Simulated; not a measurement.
Results of a calculation; reference values are marked as such.
Neutral roentgenium, 111 electrons, occupied as [Rn] 5f14 6d10 7s1 (a chosen configuration; the ground configuration is not known). Code: a radial shooting solver on a logarithmic mesh with Libxc functionals. Model: Dirac Kohn-Sham, PBE, spin-unpolarised, spherical densities, finite nucleus; Fermi nuclear charge, rms radius 6.05 fm (estimated from 0.836 A^(1/3) + 0.57 fm).

Unscreened Slater integrals over Kohn-Sham orbitals (cm^-1). Large and small components are both included. Empty in this configuration: 7p1/2.

F0(6d5/2,6d5/2): 102930
F2(6d5/2,6d5/2): 53041
F4(6d5/2,6d5/2): 34934
F0(6d5/2,6d3/2): 107720
F2(6d5/2,6d3/2): 55560
G2(6d5/2,6d3/2): 55209
G4(6d5/2,6d3/2): 36515
F0(6d5/2,7s1/2): 85930
G2(6d5/2,7s1/2): 32686
F0(6d5/2,6p3/2): 121320
F2(6d5/2,6p3/2): 57884
G1(6d5/2,6p3/2): 65373
G3(6d5/2,6p3/2): 40805
F0(6d5/2,7p1/2): 68480
G3(6d5/2,7p1/2): 15162
F0(6d3/2,6d3/2): 113230
F2(6d3/2,6d3/2): 59058
F0(6d3/2,7s1/2): 88386
G2(6d3/2,7s1/2): 29076
F0(6d3/2,6p3/2): 129420
F2(6d3/2,6p3/2): 64791
G1(6d3/2,6p3/2): 77391
G3(6d3/2,6p3/2): 48275
F0(6d3/2,7p1/2): 69696
G1(6d3/2,7p1/2): 18608
F0(7s1/2,7s1/2): 76962
F0(7s1/2,6p3/2): 94315
G1(7s1/2,6p3/2): 13007
F0(7s1/2,7p1/2): 64074
G1(7s1/2,7p1/2): 39385
F0(6p3/2,6p3/2): 155920
F2(6p3/2,6p3/2): 85262
F0(6p3/2,7p1/2): 72413
G2(6p3/2,7p1/2): 4466.3
F0(7p1/2,7p1/2): 56086

Time and hardware: the run behind this took 0.32 s of wall time on one thread (processor not recorded).
